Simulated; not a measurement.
Species: Ac V. Configuration: [Hg] 6p5 (the NIST ground configuration).

Method: Dirac Kohn-Sham, PBE, spin-unpolarised, spherical densities, finite nucleus; open shells are shared between the two j in proportion to 2j + 1; Fermi nuclear charge, rms radius 5.6697 fm; computed with a radial shooting solver on a logarithmic mesh with Libxc functionals.

Energy parts (eV):
part                       energy
total                  -701249.86
kinetic                 843518.54
electron-nucleus      -1793085.00
Hartree                 260542.49
exchange-correlation    -12225.89

Orbitals (lengths in bohr, moments of r in powers of bohr; r(max) is where P^2 peaks; r(90%) holds 90 % of the orbital's charge):
| orbital | occ. | eigenvalue (eV) | r(90%) | <r> | r(max) | small-component weight |
|---|---|---|---|---|---|---|
| 1s1/2 | 2 | -106792.7 | 0.0265 | 0.01434 | 0.008617 | 1.18e-01 |
| 2s1/2 | 2 | -19724.58 | 0.0938 | 0.05946 | 0.05105 | 2.76e-02 |
| 2p1/2 | 2 | -19015.76 | 0.0815 | 0.04833 | 0.03672 | 2.77e-02 |
| 2p3/2 | 4 | -15766.28 | 0.0945 | 0.05815 | 0.04527 | 2.38e-02 |
| 3s1/2 | 2 | -4944.356 | 0.228 | 0.1547 | 0.1439 | 9.42e-03 |
| 3p1/2 | 2 | -4618.980 | 0.220 | 0.1455 | 0.1334 | 9.38e-03 |
| 3p3/2 | 4 | -3877.024 | 0.244 | 0.1632 | 0.1504 | 8.22e-03 |
| 3d3/2 | 4 | -3349.687 | 0.219 | 0.1410 | 0.1160 | 8.11e-03 |
| 3d5/2 | 6 | -3196.586 | 0.226 | 0.1463 | 0.1206 | 7.81e-03 |
| 4s1/2 | 2 | -1254.753 | 0.484 | 0.3376 | 0.3210 | 3.37e-03 |
| 4p1/2 | 2 | -1109.031 | 0.488 | 0.3365 | 0.3172 | 3.27e-03 |
| 4p3/2 | 4 | -918.9691 | 0.538 | 0.3723 | 0.3507 | 2.82e-03 |
| 4d3/2 | 4 | -683.5026 | 0.550 | 0.3709 | 0.3393 | 2.61e-03 |
| 4d5/2 | 6 | -648.2567 | 0.566 | 0.3819 | 0.3491 | 2.50e-03 |
| 4f5/2 | 6 | -339.7318 | 0.586 | 0.3760 | 0.2999 | 2.16e-03 |
| 4f7/2 | 8 | -330.8534 | 0.595 | 0.3816 | 0.3043 | 2.11e-03 |
| 5s1/2 | 2 | -296.4100 | 1.01 | 0.7149 | 0.6752 | 1.04e-03 |
| 5p1/2 | 2 | -241.4562 | 1.07 | 0.7476 | 0.6977 | 9.46e-04 |
| 5p3/2 | 4 | -198.7763 | 1.18 | 0.8272 | 0.7697 | 7.98e-04 |
| 5d3/2 | 4 | -118.3165 | 1.38 | 0.9421 | 0.8432 | 6.14e-04 |
| 5d5/2 | 6 | -112.1079 | 1.42 | 0.9710 | 0.8676 | 5.82e-04 |
| 6s1/2 | 2 | -73.8713 | 2.22 | 1.571 | 1.455 | 2.54e-04 |
| 6p1/2 | 1.66667 | -57.9910 | 2.47 | 1.738 | 1.589 | 2.07e-04 |
| 6p3/2 | 3.33333 | -50.4530 | 2.73 | 1.926 | 1.763 | 1.72e-04 |

The highest occupied level is 6p3/2 at -50.453 eV. The electron density at the nucleus is 4.846e+06 e/bohr^3. For comparison, the ionisation energy in NIST's Atomic Spectra Database is 55 eV (theoretical). In exact Kohn-Sham theory the highest level is minus the ionisation energy, but local and semilocal functionals leave it too shallow, through self-interaction and a potential that decays too fast; potentials with the right tail come closer. The density falls to 0.001 e/bohr^3 at r = 3.54 bohr.

Beside tabulated values, note that spin-unpolarised runs miss the spin-polarisation part of the exchange energy of open shells.

The run behind this needed 0.23 s on one thread (processor not recorded).
